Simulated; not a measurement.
# CHBFIn: where a starting geometry ends

The starting geometry of this gas-phase singlet was optimised with GFN2-xTB.

```yaml
atoms:
  - { symbol: C, position_ang: [0.2878, -0.4258, -0.3778] }
  - { symbol: B, position_ang: [-0.5624, -1.0456, 0.4536] }
  - { symbol: F, position_ang: [1.4063, -0.4479, -1.2836] }
  - { symbol: In, position_ang: [0.4218, 1.8089, -0.9824] }
  - { symbol: H, position_ang: [-1.4050, -1.2869, 1.1967] }
```

Task: Predict what it relaxes into with PBE0-D3(BJ)/def2-SVP.

Result: A new bond forms, giving a structure given below by its coordinates. Contacts that close: B2–In4 (3.34 → 2.53 Å).

The energy falls by 0.54 eV over 15 steps:

```tsv
step	E − E(last) (eV)
1	0.539
3	0.222
4	0.122
6	0.065
7	0.037
9	0.013
10	0.004
12	0.000
13	0.000
15	0.000
```

Final geometry (Å):

```yaml
atoms:
  - { symbol: C, position_ang: [0.5816, -0.7623, -0.5401] }
  - { symbol: B, position_ang: [-0.4496, -0.7592, 0.2996] }
  - { symbol: F, position_ang: [1.5900, -0.7744, -1.3591] }
  - { symbol: In, position_ang: [-0.1998, 1.6422, -0.4431] }
  - { symbol: H, position_ang: [-1.3737, -0.7437, 1.0492] }
```

Frequencies at the end are all real (lowest 98 cm⁻¹). Atoms past krypton carry core potentials, without spin–orbit terms. Run with an electronic-structure code, 94 s on 1 thread of Intel(R) Xeon(R) Processor @ 2.50GHz (Skylake/Cascade Lake), on a shared host.
